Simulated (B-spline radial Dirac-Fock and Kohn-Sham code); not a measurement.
The computed values come from an atomic code on a B-spline grid: Dirac-Fock energy differences between relaxed states, corrected for Breit and QED terms. Free atoms and ions in their tabulated ground configurations, energies from the vacuum level.

Question: Order these levels by binding energy, lowest first.
A. Hg⁵⁺ 2p3/2
B. W⁵⁺ 2p1/2
C. Au⁺ 2p3/2
D. Pt⁶⁺ 2s
E. Np 2p1/2
F. Ta³⁺ 2p3/2

Answer: F (9918.1 eV), B (11615.1 eV), C (11935.3 eV), A (12364.5 eV), D (13989.1 eV), E (21606.5 eV).

Question: Order these levels by binding energy, lowest first.
A. Db 6s
B. Eu 4d3/2
C. Th⁵⁺ 6s
D. Tb 4d5/2
E. Cf 5d5/2
F. Dy 4d5/2

Answer: A (93.43 eV), C (99.25 eV), E (133.0 eV), B (148.9 eV), D (156.8 eV), F (163.3 eV).

Question: Order these levels by binding energy, lowest first.
A. Rf³⁺ 2s
B. Tl⁶⁺ 2s
C. Ag 1s
D. Hs²⁺ 2s
E. Pa⁶⁺ 2s
F. U⁷⁺ 2p3/2

Answer: B (15449.1 eV), F (17270.7 eV), E (21195.0 eV), C (25521.1 eV), A (31012.7 eV), D (34791.6 eV).
